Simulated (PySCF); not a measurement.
# Do core-level shifts follow atomic charges?

Compound: C3H10B4.
Cartesian coordinates in Å at the PBE0-D3(BJ)/def2-SVP level; atoms count from 1:
```xyz
17
C3H10B4 angstrom
C     -1.0335   -0.6704    0.2341
B     -1.2847    0.4586    1.2266
B      0.7439    0.8578   -0.5742
B     -0.0493    1.6623    0.7993
B      0.4062   -0.0039    0.9412
C      0.0194   -0.4844   -0.7045
H     -1.4025   -1.6869    0.4089
H     -1.9353    0.4354    2.2337
H      1.7902    1.1766   -1.0675
H      0.3070    2.6329    1.4040
H      1.1730   -0.5460    1.6840
C      0.5680   -1.6328   -1.4979
H      0.3863   -2.6032   -1.0108
H      1.6462   -1.5197   -1.6762
H      0.0770   -1.6547   -2.4838
H     -1.3907    1.6617    0.6720
H     -0.0496    1.9160   -0.5287
```

Binding energies: delta-SCF UKS SCAN, pcX-2 on the ionised atom, pcseg-1 elsewhere, spin-free X2C in PySCF 2.14.0. Charges: PBE0/pcSseg-1 ground-state density, for the ionised atom.

```csv
atom,environment,B 1s (eV),Mulliken (e),IAO (e),Hirshfeld (e),ESP (e)
B3,"boron bonded to 2 B, C and 2 H",195.00,+0.071,-0.166,+0.004,-0.321
B2,"boron bonded to 2 B, C and 2 H",195.10,+0.041,-0.150,+0.011,-0.252
B5,"boron bonded to 3 B, 2 C and H",195.31,-0.118,-0.038,+0.011,+0.187
B4,boron bonded to 3 B and 3 H,195.87,-0.204,-0.160,+0.025,-0.184
```

Task: How well does each charge scheme correlate with the binding energies over these sites?

Result: ESP: r = 0.21, slope 0.4 eV per e; IAO: r = -0.03, slope -0.2 eV per e; Mulliken: r = -0.94, slope -2.8 eV per e. On 4 points no scheme stands out. The Hirshfeld charges vary by under 0.03 e and aren't fitted.

Task: The point-charge model writes a binding energy as kq + V + constant, with V the potential of the other atoms' charges at the site. What does it give with the Mulliken charges?

Result: V = Σ 14.40 eV Å × q/r over all other atoms: -2.82 eV at B3, -1.77 eV at B2, -1.14 eV at B5, +1.98 eV at B4. Fitting binding energy − V to q gives k = 11.6 eV per e and leaves an rms residual of 0.62 eV, against 0.12 eV for the fit on q alone. The model has no term for differences in relaxation between sites.

The structure is a single PBE0-D3(BJ)/def2-SVP conformer in the gas phase; no vibrational or solvent corrections.

Time and hardware: of two timed runs behind this (inputs of 17 atoms), the shorter needed 26 s of wall time and the longer 80 s, on one thread of Intel Xeon Platinum 8488C. Of these: PBE0/pcSseg-1 NMR shielding, 26 s. The hosts were shared with other jobs, which can slow a run.
